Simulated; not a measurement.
Q: Species: the actinium ion Ac69+. Configuration: [Ne] 3s2 3p5.75 3d2 4f0.25 (fractional occupations, a model configuration). Method: scalar-relativistic Kohn-Sham, BLYP, spin-polarised, spherical densities, point nucleus; open shells are filled with parallel spins first (spin-orbit coupling, left out, can overturn this in heavy ions); computed with a radial shooting solver on a logarithmic mesh with Libxc functionals. Some entries of the table are withheld. Estimate them.

| orbital | occ. | eigenvalue (Ry) | <r^2> (bohr^2) | <1/r> (bohr^-1) |
|---|---|---|---|---|
| 1s up | 1 | -8283.402 | 0.0002865 | 116.1 |
| 1s down | 1 | -8283.306 | 0.0002865 | 116.1 |
| 2s up | 1 | -1852.537 | 0.004244 | 27.49 |
| 2s down | 1 | -1851.489 | 0.004240 | 27.50 |
| 2p up | 3 | -1620.293 | 0.003719 | 23.31 |
| 2p down | 3 | -1619.377 | 0.003715 | 23.32 |
| 3s up | 1 | -715.9467 | 0.02482 | 10.75 |
| 3s down | 1 | -714.4212 | 0.02486 | 10.74 |
| 3p up | 3 | -649.2541 | 0.02553 | (1) |
| 3p down | 2.75 | -647.7482 | 0.02557 | (2) |
| 3d up | 2 | -598.6746 | (3) | (4) |
| 3d down | 0 | -596.8983 | (5) | (6) |
| 4f up | 0.25 | -311.5173 | 0.06739 | 4.611 |
| 4f down | 0 | -310.7645 | 0.06816 | 4.591 |

A: 
(1) 3p up <1/r> (bohr^-1): 9.567
(2) 3p down <1/r> (bohr^-1): 9.555
(3) 3d up <r^2> (bohr^2): 0.02027
(4) 3d up <1/r> (bohr^-1): 8.916
(5) 3d down <r^2> (bohr^2): 0.02032
(6) 3d down <1/r> (bohr^-1): 8.910

Timing: the calculation behind this needed 0.2 s (wall time) on one thread (processor not recorded).
